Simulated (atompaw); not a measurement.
**Building the PAW (atompaw) potential for antimony (PBE, scalar-relativistic).**

atompaw 4.2.0.5 was run on this input:

```
Sb 51
GGA-PBE scalarrelativistic loggrid 1500 logderivrange -5 5 251
5 5 4 0 0 0
5 1 0
0 0 0
c
c
c
c
v
c
c
c
v
c
c
2
1.80 1.60 1.20 1.50
y
1.7
n
y
-1.25
n
y
0.4
n
custom rrkj vanderbiltortho sinc
3 1 ultrasoft
1.80
1.80
1.80
1.80
1.65
PWSCFOUT
UPFDX 0.0125d0 UPFXMIN -7.d0 UPFZMESH 51.d0
END
```

Command:

```bash
atompaw < Sb.input > Sb.log
```

Output (summary file):

```
Completed calculations for Sb (AE)

 Exchange-correlation type: GGA, Perdew-Burke-Ernzerhof

 Radial integration grid is logarithmic
 r0 =   1.7079462E-04 h =   8.7105254E-03   n =      1500 rmax =   8.0000000E+01

 Scalar relativistic calculation

 AEatom converged in  24 iterations
   nz     =  51.00
   delta  =       6.697982072722E-17

 All Electron Orbital energies:
  n  l      occupancy      energy
  1  0      2.0000000E+00 -2.2296417E+03
  2  0      2.0000000E+00 -3.4113708E+02
  3  0      2.0000000E+00 -6.8632550E+01
  4  0      2.0000000E+00 -1.3105137E+01
  5  0      2.0000000E+00 -2.8595371E+00
  2  1      6.0000000E+00 -3.0647349E+02
  3  1      6.0000000E+00 -5.7333615E+01
  4  1      6.0000000E+00 -9.6454483E+00
  5  1      0.0000000E+00 -2.1212397E+00
  3  2      1.0000000E+01 -4.0095822E+01
  4  2      1.0000000E+01 -4.6139535E+00

 Total energy
   Total                    :   -12959.32244560895924

 ---
 Completed calculations for Sb (SC)

 Exchange-correlation type: GGA, Perdew-Burke-Ernzerhof

 Radial integration grid is logarithmic
 r0 =   1.7079462E-04 h =   8.7105254E-03   n =      1500 rmax =   8.0000000E+01

 Scalar relativistic calculation

 SCatom converged in   1 iterations
   nz     =  51.00
   delta  =       2.853044143207E-19

 Valence Electron Orbital energies:
  n  l      occupancy      energy
   5  0      2.0000000E+00 -2.8595371E+00
   5  1      0.0000000E+00 -2.1212397E+00

 Total energy
   Total                    :   -12959.32244560916297
   Valence                  :     -343.96132622431526

 PAW parameters:
       lmax =            2
         rc =    1.8091476449335684
        irc =         1065
   rc_shape =    1.6014287833354279
    rc_vloc =    1.2013108847458298
    rc_core =    1.5066909725558342
   Vloc: Non norm-conserving form with l= 3;e=   1.0000E+00
   Projector type: RRKJ pseudization + Vanderbilt ortho.
   Sinc^2 compensation charge shape zeroed at   1.6014E+00

 Number of basis functions     5
 No.   n  nodes  l      Energy         Cp coeff         Occ
  1    5    4    0   -0.2859537E+01  0.1417314E+02  0.2000000E+01
  2  999    5    0    0.1700000E+01  0.2962087E+00  0.0000000E+00
  3    5    3    1   -0.2121240E+01  0.3130364E+03  0.0000000E+00
  4  999    4    1   -0.1250000E+01  0.1086767E+03  0.0000000E+00
  5  999    2    2    0.4000000E+00  0.3265864E+01  0.0000000E+00

 Eigenvalues of overlap operator (in the basis of projectors):
    1        8.31431939E-02
    2        1.61145573E+00
    3        1.17397422E+02
    4        7.98631003E+02
    5        1.71933100E+04

 Orbital leakage outside PAW augmentation regions
   orb  is_core?  %out_of_sphere
   1 0    T           0.00
   2 0    T           0.00
   3 0    T           0.00
   4 0    T           0.22
   5 0    F          60.79
   2 1    T           0.00
   3 1    T           0.00
   4 1    T           0.68
   5 1    F          76.63
   3 2    T           0.00
   4 2    T           4.75

 Summary of PAW energies
   Total valence energy     :   -343.96134424330842
   Smooth energy            :     24.85130829917772
   One center               :   -368.81265254248615
   Smooth kinetic           :      1.37105151181057
   Vloc energy              :     -1.16878619209580
   Smooth exch-corr         :    -16.47420078317435
   One-center xc            :   -322.13481409278660
```

Note: ghost states, extra bound levels that the all-electron valence spectrum of the same l lacks: s at -447.3 eV, p at -146.2 eV, d at -87.1 eV. A true bound ghost makes a file unfit for plane-wave use.

The run took about 1.9 s on one core of a shared server CPU.
